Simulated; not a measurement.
Species: Ru2+. Configuration: [Ar] 3d10 4s1.75 4p6 4d6 4f0.25 (fractional occupations, a model configuration). Calculated with a radial shooting solver on a logarithmic mesh with Libxc functionals: Dirac Kohn-Sham, LDA (Slater exchange, VWN5 correlation), spin-unpolarised, spherical densities, point nucleus; open shells fill j = l - 1/2 first.

Unscreened Slater integrals over Kohn-Sham orbitals (hartree). Large and small components are both included. Empty in this configuration: 5s1/2.

F0(4f5/2,4f5/2): 0.14038
F2(4f5/2,4f5/2): 0.074017
F4(4f5/2,4f5/2): 0.048412
F0(4f5/2,4d5/2): 0.18146
F2(4f5/2,4d5/2): 0.025611
F4(4f5/2,4d5/2): 0.0094484
G1(4f5/2,4d5/2): 0.012978
G3(4f5/2,4d5/2): 0.0073253
G5(4f5/2,4d5/2): 0.0049808
F0(4f5/2,4d3/2): 0.18150
F2(4f5/2,4d3/2): 0.025227
G1(4f5/2,4d3/2): 0.012643
G3(4f5/2,4d3/2): 0.0071344
F0(4f5/2,4p3/2): 0.18228
F2(4f5/2,4p3/2): 0.015937
G2(4f5/2,4p3/2): 0.0036749
G4(4f5/2,4p3/2): 0.0023681
F0(4f5/2,5s1/2): 0.17692
G3(4f5/2,5s1/2): 0.026113
F0(4d5/2,4d5/2): 0.60286
F2(4d5/2,4d5/2): 0.30026
F4(4d5/2,4d5/2): 0.19577
F0(4d5/2,4d3/2): 0.60587
F2(4d5/2,4d3/2): 0.30173
G2(4d5/2,4d3/2): 0.30161
G4(4d5/2,4d3/2): 0.19668
F0(4d5/2,4p3/2): 0.68175
F2(4d5/2,4p3/2): 0.33272
G1(4d5/2,4p3/2): 0.41615
G3(4d5/2,4p3/2): 0.25348
F0(4d5/2,5s1/2): 0.40118
G2(4d5/2,5s1/2): 0.078458
F0(4d3/2,4d3/2): 0.60893
F2(4d3/2,4d3/2): 0.30327
F0(4d3/2,4p3/2): 0.68613
F2(4d3/2,4p3/2): 0.33600
G1(4d3/2,4p3/2): 0.42137
G3(4d3/2,4p3/2): 0.25675
F0(4d3/2,5s1/2): 0.40192
G2(4d3/2,5s1/2): 0.076673
F0(4p3/2,4p3/2): 0.80035
F2(4p3/2,4p3/2): 0.41918
F0(4p3/2,5s1/2): 0.41899
G1(4p3/2,5s1/2): 0.031718
F0(5s1/2,5s1/2): 0.33634

Time and hardware: the calculation behind this took 0.17 s of wall time on one thread (processor not recorded).
